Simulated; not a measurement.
Input (HSE06/def2-TZVP):

Input:
```yaml
crystal:
  periodic: [false, false, false]
  atoms:
    - {symbol: Tm, position_ang: [0.00000000, 0.00000000, 0.00000000]}
basis:
  gaussian:
    orbitals: def2-TZVP
hamiltonian:
  xc: {name: HSE06}
magnetization: {spin_polarized: true, initial_magnetization: 1}
scf: {lower_state_search: full}
```

Output:

```
Functional definition: HSE06
integrals: 0.04 GiB planned
806 factors; their error is unknown
integrals: 0.07 GiB planned
21 factors; integrals over basis functions are off by at most 1.1e-3 eV
mean field: 0.48 GiB planned
mean field evaluation 1: about -29529.4918 eV, gradient 7.9e1 eV
mean field evaluation 2: about -27161.6557 eV, gradient 9.4e2 eV
mean field evaluation 4: about -27343.4241 eV, gradient 8.6e2 eV
mean field evaluation 8: about -29532.7315 eV, gradient 5.1e1 eV
mean field evaluation 16: about -29538.7412 eV, gradient 1.0e1 eV
mean field evaluation 32: about -29539.0886 eV, gradient 6.5e-6 eV
mean field evaluation 64: about -29538.9353 eV, gradient 5.3e-2 eV
mean field evaluation 96: about -29539.0886 eV, gradient 4.3e-6 eV
mean field evaluation 128: about -29539.0883 eV, gradient 3.8e-2 eV
mean field evaluation 160: about -29538.3246 eV, gradient 6.8e-1 eV
mean field evaluation 192: about -29539.0364 eV, gradient 1.7e0 eV
mean field evaluation 224: about -29541.1167 eV, gradient 5.7e-7 eV
mean field evaluation 256: about -29539.0886 eV, gradient 1.2e-4 eV
mean field evaluation 288: about -29476.3216 eV, gradient 6.9e1 eV
mean field evaluation 320: about -29541.1167 eV, gradient 2.6e-6 eV
mean field evaluation 352: about -29535.0479 eV, gradient 1.6e1 eV
mean field evaluation 384: about -29538.8159 eV, gradient 4.3e-1 eV
mean field evaluation 416: about -29540.8408 eV, gradient 8.9e-1 eV
mean field evaluation 448: about -29538.5886 eV, gradient 1.8e1 eV
mean field evaluation 480: about -29540.8302 eV, gradient 3.7e-1 eV
mean field -29541.11672746 eV, -1085.6160160462 hartree, gradient 5.2e-7 eV, S^2 0.750708; 29 other end points of the search recorded, 0 dependent functions left out
reference -29541.11675373 eV, -1085.6160170115 hartree; 21, 20 occupied and 75, 76 virtual orbitals, 806 factors
Total energy: -29541.11675373 eV, -1085.6160170115 hartree
```
